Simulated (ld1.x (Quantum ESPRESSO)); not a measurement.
**Pseudopotential generation for Ti: TM, LDA (PZ), scalar-relativistic.**

Input for ld1.x (Quantum ESPRESSO) 7.5:

```
&input
   title='Ti', zed=22., rel=1, dft='PZ', iswitch=3,
   config='[Ar] 3d2 4s1.5 4p0.5 4f-2',
   nld=4, rlderiv=2.35, eminld=-7.0, emaxld=5.0, deld=0.02
 /
 &inputp
   pseudotype=2, tm=.true., lloc=-1, rcloc=1.20,
   nlcc=.true.,
   file_pseudopw='Ti.UPF', file_wfcaegen='ae.wfc', file_wfcncgen='nc.wfc', file_beta='beta', file_chi='chi'
 /
4
3S  1  0   2.00   0.00  1.10  1.10  0.0
3P  2  1   6.00   0.00  1.55  1.55  0.0
3D  3  2   2.00   0.00  2.15  2.15  0.0
4F  4  3  -2.00  -0.15  1.90  1.90  0.0
 &test
   configts(1)='3s2 3p6 3d2 4s1.5 4p0.5'
 /
```

Command:

```bash
ld1.x < Ti.in > Ti.out
```

Output (shortened: banner, matrices, multipoles, cross overlaps and the repeated all-electron block are left out):

```
Program LD1 v.7.5
     --------------------------- All-electron run ----------------------------

     Ti
     scalar relativistic calculation

     atomic number is 22.00
     dft =PZ   lsd =0 sic =0 latt =0  beta=0.20 tr2=1.0E-14
     Exchange-correlation= PZ
                           (   1   1   0   0   0   0   0)
     mesh =1177 r(mesh) = 100.37945 a.u. xmin = -7.00 dx = 0.01250
     1 Ry =  13.60569312 eV, c = 137.03599908

     n l     nl                  e(Ry)          e(Ha)          e(eV)
     1 0     1S 1( 2.00)      -356.9667      -178.4834     -4856.7796
     2 0     2S 1( 2.00)       -39.4059       -19.7030      -536.1450
     2 1     2P 1( 6.00)       -32.6815       -16.3407      -444.6539
     3 0     3S 1( 2.00)        -4.6267        -2.3134       -62.9495
     3 1     3P 1( 6.00)        -2.9011        -1.4505       -39.4714
     3 2     3D 1( 2.00)        -0.3747        -0.1873        -5.0979
     4 0     4S 1( 1.50)        -0.3681        -0.1841        -5.0084
     4 1     4P 1( 0.50)        -0.1377        -0.0688        -1.8731

     final scf error:  2.6E-15 reached in  38 iterations

     Etot =   -1703.329483 Ry,    -851.664741 Ha,  -23174.978231 eV

     Ekin =    1716.706810 Ry,     858.353405 Ha,   23356.986039 eV
     Encl =   -4052.340985 Ry,   -2026.170492 Ha,  -55134.907869 eV
     Eh   =     712.329215 Ry,     356.164608 Ha,    9691.732708 eV
     Exc  =     -80.024524 Ry,     -40.012262 Ha,   -1088.789109 eV

     normalization and overlap integrals

     s(1S/1S) =  1.000000  <r> =   0.0697  <r2> =    0.0065  r(max) =   0.0455
     s(2S/2S) =  1.000000  <r> =   0.3259  <r2> =    0.1256  r(max) =   0.2682
     s(2P/2P) =  1.000000  <r> =   0.2904  <r2> =    0.1040  r(max) =   0.2196
     s(3S/3S) =  1.000000  <r> =   1.0090  <r2> =    1.1762  r(max) =   0.8685
     s(3P/3P) =  1.000000  <r> =   1.0875  <r2> =    1.3965  r(max) =   0.9016
     s(3D/3D) =  1.000000  <r> =   1.5895  <r2> =    3.4157  r(max) =   0.9719
     s(4S/4S) =  1.000000  <r> =   3.4442  <r2> =   13.6862  r(max) =   2.8475
     s(4P/4P) =  1.000000  <r> =   4.7011  <r2> =   25.9531  r(max) =   3.7489

     ------------------------ End of All-electron run ------------------------

     --------------------- Generating NC pseudopotential ---------------------

      Generating local potential from pseudized AE potential:
      Matching radius rcloc =   1.2000

      Local pseudo, rcloc= 1.202 Estimated cut-off energy=    16.95 Ry

      Computing core charge for nlcc:

       r > 0.52 : true rho core
       r < 0.52 : rho core = a sin(br)/r    a=  22.65  b=   5.11

      Integrated core pseudo-charge :   5.02

      Wfc   3S  rcut= 1.088  Using Troullier-Martins method

      Wfc   3P  rcut= 1.543  Using Troullier-Martins method

      Wfc   3D  rcut= 2.136  Using Troullier-Martins method

      Wfc   4F  rcut= 1.885  Using Troullier-Martins method

     ------------------- End of pseudopotential generation -------------------

     Computing logarithmic derivative in   2.34604
     Computing logarithmic derivative in   2.34604
     Computing the partial wave expansion
     R is outside the sphere for l=    0 j= 0.00
     R is outside the sphere for l=    1 j= 0.00
     R is outside the sphere for l=    2 j= 0.00
     R is outside the sphere for l=    3 j= 0.00

     ---------------------- Testing the pseudopotential ----------------------

     Ti
     scalar relativistic calculation

     atomic number is 22.00   valence charge is 12.00
     dft =PZ   lsd =0 sic =0 latt =0  beta=0.20 tr2=1.0E-14
     mesh =1177 r(mesh) = 100.37945 xmin = -7.00 dx = 0.01250

     n l     nl             e AE (Ry)        e PS (Ry)    De AE-PS (Ry)
     1 0     3S   1( 2.00)       -4.62671       -4.62677        0.00006
     2 1     3P   1( 6.00)       -2.90109       -2.90110        0.00001
     3 2     3D   1( 2.00)       -0.37469       -0.37469        0.00000
     2 0     4S   1( 1.50)       -0.36811       -0.37202        0.00392
     3 1     4P   1( 0.50)       -0.13767       -0.13823        0.00056

     eps = 9.3E-15  iter = 13

     Etot =   -1703.329483 Ry,    -851.664741 Ha,  -23174.978231 eV
     Etotps =  -123.713728 Ry,     -61.856864 Ha,   -1683.211015 eV

     Ekin =      46.102752 Ry,      23.051376 Ha,     627.259901 eV
     Encl =    -245.228848 Ry,    -122.614424 Ha,   -3336.508455 eV
     Ehrt =      91.464618 Ry,      45.732309 Ha,    1244.439530 eV
     Ecxc =     -23.393547 Ry,     -11.696773 Ha,    -318.285420 eV
     (Ecc =      -7.824349 Ry,      -3.912175 Ha,    -106.455693 eV)
     Epseu=       7.341297 Ry,       3.670648 Ha,      99.883429 eV

     ---------------------- End of pseudopotential test ----------------------
```

ld1.x takes every shell without a wave as core, so the model core holds the 4p, 4s electrons as well and exchange and correlation see them twice. This cancels in the reference configuration, but the file is broken for other ones, and its errors say nothing about a proper core correction.

Generation and configuration tests took about 5.7 s on one core of a shared server CPU.
